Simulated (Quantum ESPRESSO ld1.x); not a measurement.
At+, configuration [Hg] 6p4. All-electron calculation, Dirac Kohn-Sham, relativistic LDA (MacDonald-Vosko exchange, VWN5 correlation), spin-unpolarised, spherical densities, point nucleus; open shells are shared between the two j in proportion to 2j + 1. Program: ld1.x of Quantum ESPRESSO 7.5.

Spin-orbit splittings of the eigenvalues, e(l+1/2) - e(l-1/2), with zeta = 2 splitting/(2l+1) and mean radii in bohr:

shell  occ.  splitting (eV)  zeta (eV)  <r> j=l-1/2  <r> j=l+1/2
2p        6               ?          ?      0.05218      0.06143
3p        6           578.5      385.7       0.1565       0.1733
3d       10           122.4      48.95       0.1500       0.1551
4p        6           144.8      96.54       0.3643       0.3993
4d       10           27.15      10.86       0.4006       0.4116
4f       14           6.489      1.854       0.4150       0.4208
5p        6           29.77      19.85       0.8357       0.9217
5d       10           3.931      1.572        1.102        1.139
6p        4           3.389      2.259        2.268        2.563

Estimate the 2p splitting.

Answer. 2563 eV (zeta = 1709 eV).

Cost: the run behind this took 1.3 s on one thread (processor not recorded).
